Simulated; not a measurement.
The first iterations of a band of AlGeH₅Te (8 atoms, charge 0, multiplicity 1).

Method: RKS B3LYP-D4/def2-mTZVP.

| Quantity | Value |
| --- | --- |
| movable images | 7 |
| climbing image | yes |
| spring | 5.0 eV/Å² |
| optimiser | quadratic models (default) |
| start path | through a guess of the saddle point |
| force threshold | 0.05 eV/Å |
| iteration limit | 60 |
| end points | relaxed |

First end point:

```xyz
8
Properties=species:S:1:pos:R:3
Ge -0.996 1.274 -0.160
Al 0.886 -0.325 0.015
Te 0.242 -2.759 0.379
H -2.360 0.585 0.058
H -1.049 1.951 -1.549
H -0.894 2.414 0.879
H 2.419 0.052 -0.076
H 1.843 -3.249 0.397
```

Last end point:

```xyz
8
Properties=species:S:1:pos:R:3
Ge -0.923 0.991 -0.107
Al -0.746 -1.443 0.315
Te -0.551 -3.742 0.717
H -2.400 1.415 -0.204
H -0.215 1.346 -1.427
H -0.254 1.772 1.040
H 2.589 0.163 -0.281
H 2.593 -0.558 -0.108
```

| iteration | highest image above the first end (eV) | largest band force component (eV/Å) |
| --- | --- | --- |
| 1 | 3.383 | 4.541 |
| 2 | 2.397 | 3.362 |
| 3 | 2.010 | 4.142 |
| 4 | 1.840 | 2.588 |
| 5 | 1.494 | 4.154 |
| 6 | 1.311 | 0.948 |

Problem. Does the band converge within its limit, and where does its top end?

Solution. The run converged. It ended after 19 iterations with the highest image 1.495 eV above the first end. A vibrational analysis at the climbing image gives one clearly imaginary mode, 1210i cm⁻¹: a first-order saddle point. The orbitals stay closed-shell, which can raise the energy where a bond breaks towards radicals; this wasn't checked here.

Run time: 6.5 min on 2 threads of AMD EPYC 7R43 64-Core Processor (Zen 3), with other jobs on the host, peak memory 0.29 GiB.
